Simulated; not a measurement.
Input (B3LYP-D3(BJ)/def2-TZVP):

Input:
```yaml
crystal:
  periodic: [false, false, false]
  atoms:
    - {symbol: N, position_ang: [-0.01619470, -0.00762807, -1.89004717]}
    - {symbol: H, position_ang: [0.92908906, 0.00565600, -2.25613820]}
    - {symbol: H, position_ang: [-0.50621993, 0.80488266, -2.24706549]}
    - {symbol: H, position_ang: [-0.48065327, -0.83775629, -2.24065501]}
    - {symbol: Cl, position_ang: [0.01014705, 0.00477949, 1.18424016]}
    - {symbol: H, position_ang: [-0.00135290, -0.00063725, -0.15789378]}
basis:
  gaussian:
    orbitals: def2-TZVP
hamiltonian:
  xc: b3lyp
  dispersion: d3bj
phonons: {temperatures: {t_min: 298.15, t_max: 298.15, t_step: 100}}
```

Output:

```
Functional definition: B3LYP
integrals: 0.02 GiB planned
594 factors; their error is unknown
mean field: 0.20 GiB planned
mean field evaluation 1: about -14074.2945 eV, gradient 5.7e1 eV
mean field evaluation 2: about -14067.3946 eV, gradient 7.7e1 eV
mean field evaluation 4: about -14080.0967 eV, gradient 3.1e0 eV
mean field evaluation 8: about -14080.1149 eV, gradient 1.0e-1 eV
mean field evaluation 16: about -14080.1400 eV, gradient 1.9e-5 eV
mean field -14080.13997918 eV, -517.4356003733 hartree, gradient 1.9e-5 eV, S^2 0.000000; 0 other end points of the search recorded, 0 dependent functions left out
the calculation of the forces begins
reference -14080.14019320 eV, -517.4356082384 hartree; 14, 14 occupied and 78, 78 virtual orbitals, 594 factors
these checks for a lower state are left out or cut short: stability, starts, cluster_reference, orbital_swaps, neighbouring_geometries, increment
integrals: 0.02 GiB planned
594 factors; their error is unknown
mean field: 0.20 GiB planned
mean field -14080.13977740 eV, -517.4355929580 hartree, gradient 8.1e-7 eV, S^2 0.000000; 0 other end points of the search recorded, 0 dependent functions left out
the calculation of the forces begins
reference -14080.13999142 eV, -517.4356008229 hartree; 14, 14 occupied and 78, 78 virtual orbitals, 594 factors
these checks for a lower state are left out or cut short: stability, starts, cluster_reference, orbital_swaps, neighbouring_geometries, increment
integrals: 0.02 GiB planned
594 factors; their error is unknown
mean field: 0.20 GiB planned
mean field evaluation 32: about -14080.1398 eV, gradient 6.5e-7 eV
mean field -14080.13977922 eV, -517.4355930249 hartree, gradient 8.1e-7 eV, S^2 0.000000; 0 other end points of the search recorded, 0 dependent functions left out
the calculation of the forces begins
reference -14080.13999324 eV, -517.4356008900 hartree; 14, 14 occupied and 78, 78 virtual orbitals, 594 factors
these checks for a lower state are left out or cut short: stability, starts, cluster_reference, orbital_swaps, neighbouring_geometries, increment
integrals: 0.02 GiB planned
594 factors; their error is unknown
mean field: 0.20 GiB planned
mean field -14080.13986611 eV, -517.4355962181 hartree, gradient 8.2e-7 eV, S^2 0.000000; 0 other end points of the search recorded, 0 dependent functions left out
the calculation of the forces begins
reference -14080.14008010 eV, -517.4356040820 hartree; 14, 14 occupied and 78, 78 virtual orbitals, 594 factors
these checks for a lower state are left out or cut short: stability, starts, cluster_reference, orbital_swaps, neighbouring_geometries, increment
integrals: 0.02 GiB planned
594 factors; their error is unknown
mean field: 0.20 GiB planned
mean field -14080.13982008 eV, -517.4355945263 hartree, gradient 8.0e-7 eV, S^2 0.000000; 0 other end points of the search recorded, 0 dependent functions left out
the calculation of the forces begins
reference -14080.14003413 eV, -517.4356023924 hartree; 14, 14 occupied and 78, 78 virtual orbitals, 594 factors
these checks for a lower state are left out or cut short: stability, starts, cluster_reference, orbital_swaps, neighbouring_geometries, increment
integrals: 0.02 GiB planned
594 factors; their error is unknown
mean field: 0.20 GiB planned
mean field -14080.13985885 eV, -517.4355959511 hartree, gradient 8.1e-7 eV, S^2 0.000000; 0 other end points of the search recorded, 0 dependent functions left out
the calculation of the forces begins
reference -14080.14007294 eV, -517.4356038187 hartree; 14, 14 occupied and 78, 78 virtual orbitals, 594 factors
these checks for a lower state are left out or cut short: stability, starts, cluster_reference, orbital_swaps, neighbouring_geometries, increment
integrals: 0.02 GiB planned
[...]
mean field -14080.13994540 eV, -517.4355991319 hartree, gradient 8.1e-7 eV, S^2 0.000000; 0 other end points of the search recorded, 0 dependent functions left out
the calculation of the forces begins
reference -14080.14015941 eV, -517.4356069964 hartree; 14, 14 occupied and 78, 78 virtual orbitals, 594 factors
these checks for a lower state are left out or cut short: stability, starts, cluster_reference, orbital_swaps, neighbouring_geometries, increment
integrals: 0.02 GiB planned
594 factors; their error is unknown
mean field: 0.20 GiB planned
mean field -14080.13993235 eV, -517.4355986523 hartree, gradient 8.1e-7 eV, S^2 0.000000; 0 other end points of the search recorded, 0 dependent functions left out
the calculation of the forces begins
reference -14080.14014633 eV, -517.4356065160 hartree; 14, 14 occupied and 78, 78 virtual orbitals, 594 factors
these checks for a lower state are left out or cut short: stability, starts, cluster_reference, orbital_swaps, neighbouring_geometries, increment
integrals: 0.02 GiB planned
594 factors; their error is unknown
mean field: 0.20 GiB planned
mean field -14080.13993438 eV, -517.4355987268 hartree, gradient 8.1e-7 eV, S^2 0.000000; 0 other end points of the search recorded, 0 dependent functions left out
the calculation of the forces begins
reference -14080.14014843 eV, -517.4356065932 hartree; 14, 14 occupied and 78, 78 virtual orbitals, 594 factors
these checks for a lower state are left out or cut short: stability, starts, cluster_reference, orbital_swaps, neighbouring_geometries, increment
integrals: 0.02 GiB planned
594 factors; their error is unknown
mean field: 0.20 GiB planned
mean field evaluation 96: about -14080.1399 eV, gradient 7.9e-5 eV
mean field -14080.13988588 eV, -517.4355969446 hartree, gradient 8.1e-7 eV, S^2 0.000000; 0 other end points of the search recorded, 0 dependent functions left out
the calculation of the forces begins
reference -14080.14009995 eV, -517.4356048113 hartree; 14, 14 occupied and 78, 78 virtual orbitals, 594 factors
these checks for a lower state are left out or cut short: stability, starts, cluster_reference, orbital_swaps, neighbouring_geometries, increment
integrals: 0.02 GiB planned
594 factors; their error is unknown
mean field: 0.20 GiB planned
mean field -14080.13988241 eV, -517.4355968169 hartree, gradient 8.1e-7 eV, S^2 0.000000; 0 other end points of the search recorded, 0 dependent functions left out
the calculation of the forces begins
reference -14080.14009638 eV, -517.4356046803 hartree; 14, 14 occupied and 78, 78 virtual orbitals, 594 factors
these checks for a lower state are left out or cut short: stability, starts, cluster_reference, orbital_swaps, neighbouring_geometries, increment
integrals: 0.02 GiB planned
594 factors; their error is unknown
mean field: 0.20 GiB planned
mean field -14080.13993842 eV, -517.4355988751 hartree, gradient 8.1e-7 eV, S^2 0.000000; 0 other end points of the search recorded, 0 dependent functions left out
the calculation of the forces begins
reference -14080.14015240 eV, -517.4356067388 hartree; 14, 14 occupied and 78, 78 virtual orbitals, 594 factors
these checks for a lower state are left out or cut short: stability, starts, cluster_reference, orbital_swaps, neighbouring_geometries, increment
integrals: 0.02 GiB planned
594 factors; their error is unknown
mean field: 0.20 GiB planned
mean field -14080.13997788 eV, -517.4356003253 hartree, gradient 8.1e-7 eV, S^2 0.000000; 0 other end points of the search recorded, 0 dependent functions left out
the calculation of the forces begins
reference -14080.14019194 eV, -517.4356081918 hartree; 14, 14 occupied and 78, 78 virtual orbitals, 594 factors
these checks for a lower state are left out or cut short: stability, starts, cluster_reference, orbital_swaps, neighbouring_geometries, increment
integrals: 0.02 GiB planned
594 factors; their error is unknown
mean field: 0.20 GiB planned
mean field evaluation 128: about -14080.1400 eV, gradient 8.1e-7 eV
mean field -14080.13997859 eV, -517.4356003516 hartree, gradient 8.1e-7 eV, S^2 0.000000; 0 other end points of the search recorded, 0 dependent functions left out
the calculation of the forces begins
reference -14080.14019262 eV, -517.4356082169 hartree; 14, 14 occupied and 78, 78 virtual orbitals, 594 factors
these checks for a lower state are left out or cut short: stability, starts, cluster_reference, orbital_swaps, neighbouring_geometries, increment
integrals: 0.02 GiB planned
594 factors; their error is unknown
mean field: 0.20 GiB planned
mean field -14080.13997720 eV, -517.4356003006 hartree, gradient 8.1e-7 eV, S^2 0.000000; 0 other end points of the search recorded, 0 dependent functions left out
the calculation of the forces begins
reference -14080.14019122 eV, -517.4356081655 hartree; 14, 14 occupied and 78, 78 virtual orbitals, 594 factors
these checks for a lower state are left out or cut short: stability, starts, cluster_reference, orbital_swaps, neighbouring_geometries, increment
integrals: 0.02 GiB planned
594 factors; their error is unknown
mean field: 0.20 GiB planned
mean field -14080.13988359 eV, -517.4355968602 hartree, gradient 8.1e-7 eV, S^2 0.000000; 0 other end points of the search recorded, 0 dependent functions left out
the calculation of the forces begins
reference -14080.14009761 eV, -517.4356047253 hartree; 14, 14 occupied and 78, 78 virtual orbitals, 594 factors
these checks for a lower state are left out or cut short: stability, starts, cluster_reference, orbital_swaps, neighbouring_geometries, increment
integrals: 0.02 GiB planned
594 factors; their error is unknown
mean field: 0.20 GiB planned
mean field -14080.14000250 eV, -517.4356012300 hartree, gradient 8.1e-7 eV, S^2 0.000000; 0 other end points of the search recorded, 0 dependent functions left out
the calculation of the forces begins
reference -14080.14021652 eV, -517.4356090952 hartree; 14, 14 occupied and 78, 78 virtual orbitals, 594 factors
these checks for a lower state are left out or cut short: stability, starts, cluster_reference, orbital_swaps, neighbouring_geometries, increment
integrals: 0.02 GiB planned
594 factors; their error is unknown
mean field: 0.20 GiB planned
mean field -14080.13997250 eV, -517.4356001278 hartree, gradient 8.1e-7 eV, S^2 0.000000; 0 other end points of the search recorded, 0 dependent functions left out
the calculation of the forces begins
reference -14080.14018652 eV, -517.4356079929 hartree; 14, 14 occupied and 78, 78 virtual orbitals, 594 factors
these checks for a lower state are left out or cut short: stability, starts, cluster_reference, orbital_swaps, neighbouring_geometries, increment
integrals: 0.02 GiB planned
594 factors; their error is unknown
mean field: 0.20 GiB planned
mean field evaluation 160: about -14080.1134 eV, gradient 9.1e-5 eV
mean field -14080.13997236 eV, -517.4356001226 hartree, gradient 8.1e-7 eV, S^2 0.000000; 0 other end points of the search recorded, 0 dependent functions left out
the calculation of the forces begins
reference -14080.14018638 eV, -517.4356079876 hartree; 14, 14 occupied and 78, 78 virtual orbitals, 594 factors
these checks for a lower state are left out or cut short: stability, starts, cluster_reference, orbital_swaps, neighbouring_geometries, increment
integrals: 0.02 GiB planned
594 factors; their error is unknown
mean field: 0.20 GiB planned
mean field -14080.13994369 eV, -517.4355990688 hartree, gradient 8.1e-7 eV, S^2 0.000000; 0 other end points of the search recorded, 0 dependent functions left out
the calculation of the forces begins
reference -14080.14015767 eV, -517.4356069325 hartree; 14, 14 occupied and 78, 78 virtual orbitals, 594 factors
these checks for a lower state are left out or cut short: stability, starts, cluster_reference, orbital_swaps, neighbouring_geometries, increment
integrals: 0.02 GiB planned
594 factors; their error is unknown
mean field: 0.20 GiB planned
mean field -14080.13995562 eV, -517.4355995076 hartree, gradient 8.1e-7 eV, S^2 0.000000; 0 other end points of the search recorded, 0 dependent functions left out
the calculation of the forces begins
reference -14080.14016968 eV, -517.4356073740 hartree; 14, 14 occupied and 78, 78 virtual orbitals, 594 factors
Total energy: -14080.24418428 eV, -517.4394298401 hartree
Atom 0 at    -0.016195    -0.007628    -1.890047 Å, force     0.000000     0.000001     0.000203 eV/Å
Atom 1 at     0.929089     0.005656    -2.256138 Å, force    -0.001957    -0.000031    -0.000015 eV/Å
Atom 2 at    -0.506220     0.804883    -2.247065 Å, force     0.001012    -0.001653     0.000012 eV/Å
Atom 3 at    -0.480653    -0.837756    -2.240655 Å, force     0.000960     0.001684    -0.000001 eV/Å
Atom 4 at     0.010147     0.004779     1.184240 Å, force    -0.000017    -0.000003    -0.000581 eV/Å
Atom 5 at    -0.001353    -0.000637    -0.157894 Å, force     0.000002     0.000002     0.000381 eV/Å
Dipole moment:    -0.008637    -0.004067    -1.007764 e Å
Vibrations: 196.29 241.81 241.99 829.36 829.37 1098.92 1660.74 1660.75 2164.71 3467.58 3589.39 3589.41 cm⁻¹, zero-point energy 1.213206 eV
```
